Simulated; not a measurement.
Harmonic frequencies (cm⁻¹) at PBE0-D4/def2-TZVP from the program: 165, 250, 368, 449, 498, 527, 595, 648, 688, 919, 1020, 1320, 1470, 1638, 2360, 3636, 3744, 3916.

Each molecule was computed in one conformer, which needn't be the lowest.

Q: Which molecule is it?
A. `N=C1OB1N`
B. `N#CB(N)O`
C. `O[CH](Cl)[GeH3]`
D. `NB1N=C1O`

A: B.

Wall-clock times of runs on species here: PBE0-D4/def2-TZVP vibrational analysis (4 runs), 1.7 to 1.9 min each. They ran on 2 to 4 threads of Arm Neoverse V1 or Arm Neoverse V2. Shared hosts; development build.
